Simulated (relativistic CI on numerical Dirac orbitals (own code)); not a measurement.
## Electric-dipole lines of Cf LVII

Method of calculation: Dirac-Coulomb-Breit CI, orbitals from a KLI potential per configuration, QED by a radiative potential, unscaled Slater integrals (own radial code, finite nucleus).

Configurations in the expansion (outside the closed core [Ar] 3d10): 4s²4p⁶4d⁶, 4s²4p⁶4d⁵4f, 4s²4p⁵4d⁷, 4s²4p⁵4d⁶4f, 4s4p⁶4d⁷, 4s4p⁶4d⁶4f, 4s²4p⁶4d⁵5s, 4s²4p⁶4d⁴4f5s, 4s²4p⁶4d⁵5d, 4s²4p⁶4d⁵6s, 4s4p⁶4d⁶5s, 4p⁶4d⁸, 4p⁵4d⁹, 4p⁵4d⁸4f, 4s²4p⁶4d⁴5s², 4s²4p⁶4d³4f5s², 4s²4p⁵4d⁴4f5s², 4s4p⁶4d⁴4f5s². Double excitations out of closed p, d and f shells are left out; levels of such configurations are missing from the list, as are those of other unlisted configurations, and high levels can miss mixing partners.

| λ vac (Å) | Lower | Upper | A (s⁻¹) | E lower (eV) | E upper (eV) |
| --- | --- | --- | --- | --- | --- |
| 27.993 | 4s²4p⁶4d⁶ ³F4 [1] | 4s²4p⁶4d⁵4f ³D°3 [172] | 1.45e+12 | 0.000 | 442.917 |
| 28.091 | 4s²4p⁶4d⁶ ³F4 [1] | 4s²4p⁶4d⁵4f ³G°3 [167] | 1.70e+12 | 0.000 | 441.361 |
| 28.107 | 4s²4p⁶4d⁶ ⁵D3 [4] | 4s²4p⁶4d⁵4f ³F°2 [352] | 2.79e+12 | 73.857 | 514.966 |
| 28.170 | 4s²4p⁶4d⁶ ³P2 [2] | 4s²4p⁶4d⁵4f ³P°1 [176] | 7.93e+12 | 5.023 | 445.151 |
| 28.188 | 4s²4p⁶4d⁶ ⁵D4 [5] | 4s²4p⁶4d⁵4f ³G°3 [348] | 2.09e+12 | 74.153 | 513.993 |
| 28.226 | 4s²4p⁶4d⁶ ³F4 [1] | 4s²4p⁶4d⁵4f ³F°4 [164] | 8.29e+12 | 0.000 | 439.255 |
| 28.255 | 4s²4p⁶4d⁶ ⁵D3 [4] | 4s²4p⁶4d⁵4f ³F°3 [344] | 1.93e+12 | 73.857 | 512.655 |
| 28.274 | 4s²4p⁶4d⁶ ⁵D4 [5] | 4s²4p⁶4d⁵4f ³F°3 [344] | 2.15e+12 | 74.153 | 512.655 |
| 28.281 | 4s²4p⁶4d⁶ ³F4 [1] | 4s²4p⁶4d⁵4f ³D°3 [161] | 3.84e+12 | 0.000 | 438.399 |
| 28.282 | 4s²4p⁶4d⁶ ⁵D4 [5] | 4s²4p⁶4d⁵4f ³G°4 [342] | 1.63e+12 | 74.153 | 512.545 |
| 28.314 | 4s²4p⁶4d⁶ ³P2 [2] | 4s²4p⁶4d⁵4f ³D°3 [172] | 2.33e+12 | 5.023 | 442.917 |
| 28.360 | 4s²4p⁶4d⁶ ³P2 [2] | 4s²4p⁶4d⁵4f ³D°2 [170] | 6.14e+12 | 5.023 | 442.206 |
| 28.371 | 4s²4p⁶4d⁶ ⁵D4 [5] | 4s²4p⁶4d⁵4f ¹F°3 [335] | 1.76e+12 | 74.153 | 511.163 |
| 28.386 | 4s²4p⁶4d⁶ ³P0 [3] | 4s²4p⁶4d⁵4f ³D°1 [188] | 7.49e+12 | 18.062 | 454.847 |
| 28.392 | 4s²4p⁶4d⁶ ⁵D1 [6] | 4s²4p⁶4d⁵4f ³D°2 [347] | 4.51e+12 | 77.191 | 513.885 |
| 28.404 | 4s²4p⁶4d⁶ ¹G4 [13] | 4s²4p⁶4d⁵4f ¹G°4 [390] | 2.40e+12 | 93.922 | 530.422 |
| 28.415 | 4s²4p⁶4d⁶ ³P2 [2] | 4s²4p⁶4d⁵4f ³G°3 [167] | 1.50e+12 | 5.023 | 441.361 |
| 28.455 | 4s²4p⁶4d⁶ ³F3 [14] | 4s²4p⁶4d⁵4f ¹G°4 [390] | 2.35e+12 | 94.695 | 530.422 |
| 28.476 | 4s²4p⁶4d⁶ ³G5 [7] | 4s²4p⁶4d⁵4f ³G°5 [351] | 4.22e+12 | 79.173 | 514.575 |
| 28.479 | 4s²4p⁶4d⁶ ³H6 [8] | 4s²4p⁶4d⁵4f ³G°5 [351] | 1.60e+12 | 79.219 | 514.575 |
| 28.491 | 4s²4p⁶4d⁶ ³G5 [7] | 4s²4p⁶4d⁵4f ³I°6 [350] | 1.71e+12 | 79.173 | 514.338 |
| 28.494 | 4s²4p⁶4d⁶ ³H6 [8] | 4s²4p⁶4d⁵4f ³I°6 [350] | 3.10e+12 | 79.219 | 514.338 |
| 28.533 | 4s²4p⁶4d⁶ ³F4 [1] | 4s²4p⁶4d⁵4f ³G°5 [154] | 5.58e+12 | 0.000 | 434.522 |
| 28.537 | 4s²4p⁶4d⁶ ³F3 [14] | 4s²4p⁶4d⁵4f ³F°4 [387] | 2.12e+12 | 94.695 | 529.165 |
| 28.609 | 4s²4p⁶4d⁶ ³P2 [2] | 4s²4p⁶4d⁵4f ³D°3 [161] | 2.61e+12 | 5.023 | 438.399 |
| 28.609 | 4s²4p⁶4d⁶ ³H6 [8] | 4s²4p⁶4d⁵4f ¹K°7 [343] | 2.34e+12 | 79.219 | 512.592 |
| 28.609 | 4s²4p⁶4d⁶ ³G5 [7] | 4s²4p⁶4d⁵4f ³G°4 [342] | 2.72e+12 | 79.173 | 512.545 |
| 28.642 | 4s²4p⁶4d⁶ ³G5 [7] | 4s²4p⁶4d⁵4f ³H°6 [339] | 1.02e+12 | 79.173 | 512.053 |
| 28.645 | 4s²4p⁶4d⁶ ³H6 [8] | 4s²4p⁶4d⁵4f ³H°6 [339] | 1.25e+12 | 79.219 | 512.053 |
| 28.658 | 4s²4p⁶4d⁶ ¹G4 [13] | 4s²4p⁶4d⁵4f ¹H°5 [382] | 6.50e+12 | 93.922 | 526.556 |
| 28.671 | 4s²4p⁶4d⁶ ⁵D3 [4] | 4s²4p⁶4d⁵4f ³F°3 [317] | 2.51e+12 | 73.857 | 506.298 |
| 28.730 | 4s²4p⁶4d⁶ ⁵D3 [4] | 4s²4p⁶4d⁵4f ⁵F°4 [313] | 2.36e+12 | 73.857 | 505.405 |
| 28.747 | 4s²4p⁶4d⁶ ³D3 [10] | 4s²4p⁶4d⁵4f ³G°4 [355] | 3.70e+12 | 84.912 | 516.200 |
| 28.750 | 4s²4p⁶4d⁶ ⁵D4 [5] | 4s²4p⁶4d⁵4f ⁵F°4 [313] | 1.31e+12 | 74.153 | 505.405 |
| 28.783 | 4s²4p⁶4d⁶ ³H6 [8] | 4s²4p⁶4d⁵4f ³I°7 [330] | 4.51e+12 | 79.219 | 509.980 |
| 28.823 | 4s²4p⁶4d⁶ ⁵D4 [5] | 4s²4p⁶4d⁵4f ⁵F°5 [310] | 2.93e+12 | 74.153 | 504.308 |
| 28.825 | 4s²4p⁶4d⁶ ³F2 [9] | 4s²4p⁶4d⁵4f ³G°3 [348] | 2.69e+12 | 83.860 | 513.993 |
| 28.833 | 4s²4p⁶4d⁶ ³F4 [1] | 4s²4p⁵4d⁷ ³G°5 [144] | 7.69e+11 | 0.000 | 430.004 |
| 28.834 | 4s²4p⁶4d⁶ ⁵D4 [5] | 4s²4p⁶4d⁵4f ³G°5 [308] | 1.41e+12 | 74.153 | 504.153 |
| 28.913 | 4s²4p⁶4d⁶ ¹G4 [13] | 4s²4p⁶4d⁵4f ¹G°4 [375] | 2.13e+12 | 93.922 | 522.741 |
| 28.995 | 4s²4p⁶4d⁶ ³F4 [1] | 4s²4p⁶4d⁵4f ³G°5 [139] | 7.65e+11 | 0.000 | 427.609 |
| 29.023 | 4s²4p⁶4d⁶ ³G5 [7] | 4s²4p⁶4d⁵4f ³H°6 [318] | 3.70e+12 | 79.173 | 506.367 |
| 29.026 | 4s²4p⁶4d⁶ ³H6 [8] | 4s²4p⁶4d⁵4f ³H°6 [318] | 2.41e+12 | 79.219 | 506.367 |
| 32.882 | 4s²4p⁶4d⁶ ¹I6 [21] | 4s²4p⁶4d⁵4f ³G°5 [398] | 2.01e+12 | 159.651 | 536.712 |
| 35.277 | 4s²4p⁶4d⁶ ³F4 [1] | 4s²4p⁵4d⁷ ³G°5 [48] | 5.33e+11 | 0.000 | 351.459 |

Terms are leading LS components. Brackets give the number of a level in order of energy, since labels repeat. The list gives strong lines, with weight on those to low levels, without lines whose two gauges differ by over a factor of 2.5, among the lowest 400 of 8057 levels, so that lines to higher ones, which can be the strongest, are missing. Levels whose partners in the same complex of configurations lie outside the list can be far off, and so can their lines. Rates are taken at the computed energies, electric ones in the length gauge.

At this charge energies of transitions that change n are usually good to better than 1 %, and those within a shell (Δn = 0) to a few per cent.

LS names give the leading component of a level, which can be under half, so a name can repeat, a term be missing and a line seem to break the LS rules.

The calculation behind this took 8 s of wall time on one thread of AMD EPYC 9R45 (Zen 5). The host was shared with other jobs, which can slow a run.
